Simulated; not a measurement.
Reaction (redistribution): `FC[NH][ZnH]` + `BC([SiH3])[SiH2]Cl` → `B[CH]([SiH3])[ZnH]` + `FCN[SiH2]Cl`

Calculated with an electronic-structure code (gas phase, PBE0-D4/def2-TZVP geometries, no zero-point term in ΔE). CCSD(T)/CBS adds triple-zeta CCSD(T) − MP2 to the extrapolated MP2 energy (def2 sets, frozen cores). Functionals use def2-TZVPP. B3LYP here is the variant with VWN-RPA as its local correlation; programs differ in this. Scalar relativity is left out up to krypton. One conformer a species, not always the lowest.

```
             level  ΔE (kJ/mol)  difference from CCSD(T)/CBS
            PBE-D4        -39.1                          4.3
         r2SCAN-D4        -42.5                          0.9
           PBE0-D4        -43.1                          0.3
          B3LYP-D4        -43.5                         -0.1
           ωB97X-V        -40.5                          2.9
           ωB97M-V        -43.5                         -0.1
            B2PLYP        -45.2                         -1.8
               PBE        -41.1                          2.3
            r2SCAN        -43.1                          0.3
              PBE0        -44.9                         -1.5
             B3LYP        -46.7                         -3.3
     HF/def2-TZVPP        -52.5                         -9.1
    MP2/def2-TZVPP        -43.9                         -0.5
SCS-MP2/def2-TZVPP        -44.6                         -1.2
   CCSD/def2-TZVPP        -44.8                         -1.4
CCSD(T)/def2-TZVPP        -44.3                         -0.9
     HF/def2-QZVPP        -52.0                         -8.6
    MP2/def2-QZVPP        -43.2                          0.2
SCS-MP2/def2-QZVPP        -44.0                         -0.6
      HF/CBS(def2)        -51.9                         -8.5
     MP2/CBS(def2)        -43.0                          0.4
    CCSD/CBS(def2)        -44.0                         -0.6
       CCSD(T)/CBS        -43.4                            0
```

Largest T1 diagnostic among the species: 0.015.

From PBE to PBE0 (25 % exact exchange), in def2-TZVPP and without D4, ΔE moves by −3.8 kJ/mol. The D4 term adds +3.2 kJ/mol with B3LYP and +1.8 kJ/mol with PBE0; it sums over pairs of atoms, weighted by their polarisabilities, and B3LYP, whose exchange is more repulsive, gets the larger term. In def2-TZVPP, CCSD(T) changes the Hartree–Fock value by +8.2 kJ/mol (the triples alone add +0.6 kJ/mol) and MP2 changes it by +8.6 kJ/mol.

CCSD(T)/CBS has its own doubt, a few kJ/mol, so smaller differences from it don't rank the levels.

Wall-clock times of runs on species here (8 to 13 atoms): PBE-D4/def2-TZVPP single point (4 runs), 1.1 to 4.3 s each; B97M-V/def2-TZVPP single point, 3.8 s; r2SCAN-D4/def2-TZVPP single point (4 runs), 1.9 to 8.5 s each; wB97M-V/def2-TZVPP single point (4 runs), 4.2 to 21 s each; PBE0-D4/def2-TZVP relaxation (4 runs), 15 s to 2.7 min each; CCSD(T)/def2-TZVPP single point (2 runs), 2.6 to 5.3 min each. They ran on 4 threads of various Arm Neoverse and Intel Xeon processors (where recorded). Some hosts were shared with other jobs. The program was a development build.
